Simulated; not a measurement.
Values are calculated unless marked as measured or tabulated.
Ar III, configuration [Ne] 3s2 3p4 (the NIST ground configuration).

Level of theory: non-relativistic Kohn-Sham, r2SCAN, spin-polarised, spherical densities, point nucleus; open shells are filled with parallel spins first; meta-GGA in the generalised Kohn-Sham scheme (a radial shooting solver on a logarithmic mesh with Libxc functionals).

Energy parts (eV):
total: -14310.523
kinetic: 14295.815
electron-nucleus: -33608.253
Hartree: 5819.003
exchange-correlation: -817.088

Orbitals (lengths in bohr, moments of r in powers of bohr):
orbital  occ.  eigenvalue (eV)      <r>      <r^4>
1s up       1        -3153.083  0.08622  0.0002572
1s down     1        -3152.423  0.08620  0.0002570
2s up       1        -330.4204   0.4144    0.07449
2s down     1        -330.0925   0.4144    0.07402
2p up       3        -263.5322   0.3763    0.06548
2p down     3        -262.8235   0.3764    0.06503
3s up       1         -52.8571    1.334      6.621
3s down     1         -49.4031    1.348      7.032
3p up       3         -37.1683    1.457      10.24
3p down     1         -33.8986    1.483      11.32

The highest occupied level is 3p down at -33.899 eV. Spin moment in Bohr magnetons: 2. Virial ratio -V/T = 2.00103.

Timing: the run behind this took 0.08 s of wall time on one thread of Arm Neoverse V2. The host was shared with other jobs, which can slow a run.
